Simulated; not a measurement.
Fm, configuration [Rn] 5f12 7s2. Method: scalar-relativistic Kohn-Sham, PBE, spin-polarised, spherical densities, finite nucleus; open shells are filled with parallel spins first (spin-orbit coupling, left out, can overturn this in heavy ions); Fermi nuclear charge, rms radius 5.89 fm (estimated from 0.836 A^(1/3) + 0.57 fm); computed with a radial shooting solver on a logarithmic mesh with Libxc functionals.

Normalised radial functions P(r) = r R(r), r in bohr:

| r | 6p down | 7p up |
|---|---|---|
| 0.0005919 | 0.0013 | 0.0003 |
| 0.0009876 | 0.0029 | 0.0006 |
| 0.001635 | 0.0064 | 0.0013 |
| 0.002728 | 0.0142 | 0.0028 |
| 0.004516 | 0.0300 | 0.0059 |
| 0.007535 | 0.0610 | 0.0121 |
| 0.01257 | 0.1116 | 0.0221 |
| 0.02081 | 0.1645 | 0.0325 |
| 0.03473 | 0.1469 | 0.0290 |
| 0.05749 | -0.0394 | -0.0078 |
| 0.09592 | -0.2355 | -0.0465 |
| 0.1588 | 0.0525 | 0.0106 |
| 0.2649 | 0.2949 | 0.0578 |
| 0.4421 | -0.3783 | -0.0754 |
| 0.7318 | -0.0833 | -0.0097 |
| 1.221 | 0.8733 | 0.1606 |
| 2.021 | 0.6567 | -0.0095 |
| 3.373 | 0.1490 | -0.3225 |
| 5.583 | 0.0092 | -0.4220 |
| 9.316 | 0.0001 | -0.2407 |
| 15.55 | 0.0000 | -0.0523 |

6p down: eigenvalue -24.560 eV, 4 radial nodes at r = 0.0532, 0.151, 0.342, 0.760 bohr, <r> = 1.62 bohr, 90 % of the charge inside 2.36 bohr. 7p up (empty): eigenvalue -0.845 eV, 5 radial nodes at r = 0.0531, 0.150, 0.341, 0.748, 1.99 bohr, <r> = 6.36 bohr, 90 % of the charge inside 9.74 bohr.

Timing: the calculation behind this needed 0.51 s of wall time on one thread (processor not recorded).
